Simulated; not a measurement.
`C#C[SiH2]CCl` + `O[SiH](P)S` → `C#C[SiH2]P` + `O[SiH](S)CCl`  (redistribution)

Computed with an electronic-structure code on PBE0-D4/def2-TZVP structures; ΔE is electronic, products minus reactants. CCSD(T)/CBS is the MP2 limit (def2-TZVPP, def2-QZVPP) plus CCSD(T) − MP2 in def2-TZVPP, frozen cores. Functionals use def2-TZVPP. One conformer a species, not always the lowest.

Question: Is it downhill or uphill in electronic energy at CCSD(T)/CBS, and by how much? (Best estimate.)

Answer: Computed: Downhill: ΔE = -1.7 kcal/mol.

Question: What do these levels give: r2SCAN-D4, B2PLYP, PBE, r2SCAN, HF/def2-QZVPP, MP2/def2-QZVPP? (Estimate.)

Answer: the program gave: r2SCAN-D4 -1.8, B2PLYP -1.5, PBE -1.4, r2SCAN -1.7, HF/def2-QZVPP -1.6, MP2/def2-QZVPP -1.6 kcal/mol.

Largest T1 diagnostic among the species: 0.014.

Wall times of runs on species here: PBE0-D4/def2-TZVP vibrational analysis (3 runs), 2.7 to 3 min each. They ran on 2 to 4 threads of Arm Neoverse V1 (where recorded). Some shared hosts; development build.
